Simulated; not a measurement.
The same silylene extrusion along the group B, Al, Ga.

Gas-phase electronic energies from the program, PBE0-D4/def2-TZVP geometries. CCSD(T)/CBS adds triple-zeta CCSD(T) − MP2 to the extrapolated MP2 energy (def2 sets, frozen cores). This one scheme is used for every species. For Ga outer-core shells are correlated without core-valence functions, which leaves a few kJ/mol of doubt a bond. Scalar relativity is left out up to krypton. Each species was taken in one conformer, which may not be the lowest. Close contacts that the SMILES don't draw, and that count in the energies: S···B 2.08 Å in `B[SiH](F)S`; S···Al 2.53 Å in `F[SiH]([AlH2])S`.

Task: Order these by ΔE at CCSD(T)/CBS, lowest first. (An estimate is asked.)
A. `B[SiH](F)S` → `BF` + `[SiH]S`
B. `F[SiH]([AlH2])S` → `[F][AlH2]` + `[SiH]S`
C. `F[SiH](S)[GaH2]` → `[F][GaH2]` + `[SiH]S`

Result: B (+106.0 kJ/mol), A (+140.2 kJ/mol), C (+213.7 kJ/mol).

Largest T1 diagnostic: 0.016, for `[SiH]S`.

Wall-clock times of runs on species here: PBE0-D4/def2-TZVP vibrational analysis (7 runs), 2.1 s to 1.8 min each. They ran on 2 to 4 threads of various AMD EPYC, Arm Neoverse and Intel Xeon processors (where recorded). Some shared hosts; development build.
